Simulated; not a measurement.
Isoelectronic series with 79 electrons, all held in the configuration [Xe] 4f14 5d10 6s1, which need not be the ground one along the series. All-electron calculation, scalar-relativistic Kohn-Sham, LDA (Slater exchange, Perdew-Wang correlation), spin-unpolarised, spherical densities, finite nucleus; Fermi nuclear charge, rms radius of each element as measured or else 0.836 A^(1/3) + 0.57 fm. Program: a radial shooting solver on a logarithmic mesh with Libxc functionals. Total energies (hartree) and orbital eigenvalues (eV) (* marks an orbital that is empty in some or all of the ions):

| ion | E (hartree) | 6p* | 6s | 5d | 5p | 4f |
|---|---|---|---|---|---|---|
| Pb3+ | -20862.9042 | -26.4239 | -37.9633 | -49.6964 | -114.7611 | -162.1935 |
| Bi4+ | -21509.4060 | -37.8247 | -51.4309 | -67.7111 | -137.0617 | -194.3898 |
| Po5+ | -22168.3286 | -50.4156 | -66.1259 | -87.3315 | -161.0544 | -228.8884 |
| At6+ | -22839.9765 | -64.1275 | -81.9932 | -108.4641 | -186.6392 | -265.5754 |
| Rn7+ | -23523.9283 | -78.9116 | -98.9910 | -131.0422 | -213.7471 | -304.3695 |
| Fr8+ | -24221.0778 | -94.7308 | -117.0952 | -155.0146 | -242.3262 | -345.2053 |
| Ra9+ | -24931.1716 | -111.5568 | -136.2834 | -180.3427 | -272.3392 | -388.0344 |
| Ac10+ | -25654.6733 | -129.3674 | -156.5432 | -206.9956 | -303.7569 | -432.8160 |
| Pa12+ | -27141.4250 | -167.8753 | -200.2319 | -264.1822 | -370.7243 | -528.1152 |
| U13+ | -27904.5996 | -188.5469 | -223.6456 | -294.6798 | -406.2438 | -578.5841 |

Estimate the row of Th11+.

Answer. E (hartree) -26390.9397; 6p* -148.1453; 6s -177.8586; 5d -234.9493; 5p -336.5585; 4f -479.5202.

Cost: 11 timed runs behind this took 0.14 to 0.15 s of wall time each (median 0.14 s), on one thread (processor not recorded).
